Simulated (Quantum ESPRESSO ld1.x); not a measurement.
All-electron atom: Fr LXIV in [Ar] 3d6. Method: non-relativistic Kohn-Sham, LDA (Slater exchange, VWN5 correlation), spin-unpolarised, spherical densities, point nucleus; relativity is left out, which matters for an element this heavy; computed with ld1.x of Quantum ESPRESSO 7.5.

Radial electron density D(r) = 4 pi r^2 rho(r):

```
   r/bohr * D(r) (the largest magnitude, 149, reaches the edge; | marks zero)
 0.001712 |    *
 0.001915 |     *
 0.002142 |      *
 0.002377 |       *
 0.002659 |         *
 0.002974 |           *
   0.0033 |            *
 0.003691 |               *
 0.004095 |                 *
 0.004581 |                    *
 0.005124 |                       *
 0.005685 |                         *
 0.006359 |                            *
 0.007112 |                               *
 0.007892 |                                  *
 0.008827 |                                    *
 0.009873 |                                      *
  0.01096 |                                        *
  0.01225 |                                        *
   0.0136 |                                        *
  0.01521 |                                        *
  0.01701 |                                       *
  0.01888 |                                      *
  0.02111 |                                     *
  0.02361 |                                     *
   0.0262 |                                      *
  0.02931 |                                        *
  0.03252 |                                          *
  0.03637 |                                              *
  0.04068 |                                                  *
  0.04514 |                                                     *
  0.05049 |                                                      *
  0.05648 |                                                     *
  0.06267 |                                                  *
  0.07009 |                                              *
   0.0784 |                                         *
  0.08699 |                                     *
   0.0973 |                                   *
    0.108 |                                   *
   0.1208 |                                     *
   0.1351 |                                      *
   0.1499 |                                     *
   0.1676 |                                  *
   0.1875 |                           *
   0.2081 |                    *
   0.2327 |            *
   0.2603 |      *
   0.2888 |   *
   0.3231 |*
   0.3585 |*
    0.401 *
   0.4485 *
   0.4976 *
   0.5566 *
```

D(r) has 3 maxima, at r = 0.0130, 0.0509, 0.138 bohr, and minima at 0.0227, 0.101 bohr, inside which lie 1.94, 11.56 electrons.

The calculation behind this took 1.1 s on one thread (processor not recorded).
